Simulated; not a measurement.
Results of a calculation; reference values are marked as such.
Species: Eu. Configuration: [Kr] 4d10 4f7 5s2 5p4 6s2 5f2 (not the ground configuration).

Level of theory: Dirac Kohn-Sham, exchange-only B88, spin-unpolarised, spherical densities, point nucleus; open shells are shared between the two j in proportion to 2j + 1 (a radial shooting solver on a logarithmic mesh with Libxc functionals).

Energy parts (hartree):
total: -10847.4042
kinetic: 11800.0496
electron-nucleus: -26588.6276
Hartree: 4181.2246
exchange: -240.0508

Orbitals (lengths in bohr, moments of r in powers of bohr; r(90%) holds 90 % of the orbital's charge):
orbital,occ.,eigenvalue (hartree),<r^4>,r(90%)
1s1/2,2,-1776.664,1.225e-06,0.0403
2s1/2,2,-292.1214,0.0001953,0.147
2p1/2,2,-277.1717,0.0001212,0.130
2p3/2,4,-253.3448,0.0001577,0.139
3s1/2,2,-64.73056,0.007643,0.366
3p1/2,2,-58.27583,0.006974,0.359
3p3/2,4,-53.41881,0.008496,0.377
3d3/2,4,-42.25095,0.006199,0.349
3d5/2,6,-41.19382,0.006591,0.354
4s1/2,2,-13.32483,0.1911,0.814
4p1/2,2,-10.83320,0.2190,0.844
4p3/2,4,-9.76240,0.2668,0.886
4d3/2,4,-5.66244,0.3900,0.976
4d5/2,6,-5.47055,0.4158,0.992
4f5/2,3,-0.70299,2.964,1.55
4f7/2,4,-0.67934,3.151,1.57
5s1/2,2,-2.21475,6.189,1.94
5p1/2,1.33333,-1.52217,9.871,2.19
5p3/2,2.66667,-1.36774,12.26,2.31
5d3/2,0,-0.46409,55.27,3.38
5d5/2,0,-0.44918,59.29,3.44
5f5/2,0.857143,-0.01050,37460,17.1
5f7/2,1.14286,-0.01042,38030,17.2
6s1/2,2,-0.39677,219.3,4.74
6p1/2,0,-0.24493,454.8,5.69
6p3/2,0,-0.22303,553.7,5.98

The highest occupied level is 5f7/2 at -0.283 eV. The configuration is held as typed, so some empty levels lie below it. Summed over all electrons, <r^2> = 332.6 bohr^2, which gives a Langevin (diamagnetic) susceptibility term of -263 x 10^-6 cm^3/mol. The density falls to 0.001 e/bohr^3 at r = 4.98 bohr.

Time and hardware: the run behind this took 0.2 s on one thread of AMD EPYC 7R43. The host was shared, so the time is rough.
